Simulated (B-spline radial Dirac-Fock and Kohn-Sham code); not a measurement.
# Magnetic form factor of the 5f shell of Np³⁺

System: Np³⁺, 1s2 2s2 2p6 3s2 3p6 3d10 4s2 4p6 4d10 4f14 5s2 5p6 5d10 5f4 6s2 6p6.

Model: Dirac-Fock densities. Program: an atomic code on a B-spline grid. ⟨j_K⟩ is the integral of the 5f radial density with the spherical Bessel function j_K(4πsr), s = sin θ/λ.

Hund's rules give S = 2, L = 6, J = 4 for 5f4, so g = 0.600, and the dipole approximation is F = ⟨j0⟩ + C₂⟨j2⟩ with C₂ = (2 − g)/g = 2.333.

```
s (Å⁻¹)     ⟨j0⟩     ⟨j2⟩    ⟨j4⟩    ⟨j6⟩  F (dipole)  tabulated ⟨j0⟩
      0   1.0000   0.0000  0.0000  0.0000      1.0000          0.9989
   0.06   0.9452   0.0216  0.0002  0.0000      0.9956          0.9452
   0.08   0.9050   0.0371  0.0007  0.0000      0.9914          0.9056
   0.09   0.8815   0.0459  0.0011  0.0000      0.9886          0.8824
   0.12   0.8006   0.0754  0.0031  0.0001      0.9764          0.8021
   0.15   0.7088   0.1067  0.0068  0.0003      0.9577          0.7104
   0.18   0.6122   0.1368  0.0124  0.0009      0.9314          0.6134
   0.23   0.4546   0.1783  0.0257  0.0028      0.8707          0.4547
   0.29   0.2905   0.2073  0.0460  0.0074      0.7742          0.2899
   0.36   0.1478   0.2124  0.0701  0.0161      0.6434          0.1479
   0.45   0.0380   0.1867  0.0940  0.0303      0.4738          0.0386
   0.56  -0.0160   0.1344  0.1064  0.0474      0.2975         -0.0166
   0.71  -0.0197   0.0666  0.0980  0.0624      0.1357         -0.0200
   0.88   0.0019   0.0188  0.0712  0.0653      0.0457          0.0022
   1.11   0.0204  -0.0033  0.0344  0.0529      0.0127          0.0181
   1.38   0.0203  -0.0010  0.0086  0.0315      0.0180          0.0210
```

Radial moments of the shell: ⟨r²⟩ = 2.136, ⟨r⁴⟩ = 9.016, ⟨r⁶⟩ = 68.30 in powers of bohr. Tabulated ⟨j0⟩: the fit in Brown, International Tables for Crystallography C, 4.4.5, itself from free-ion calculations whose configuration may differ.
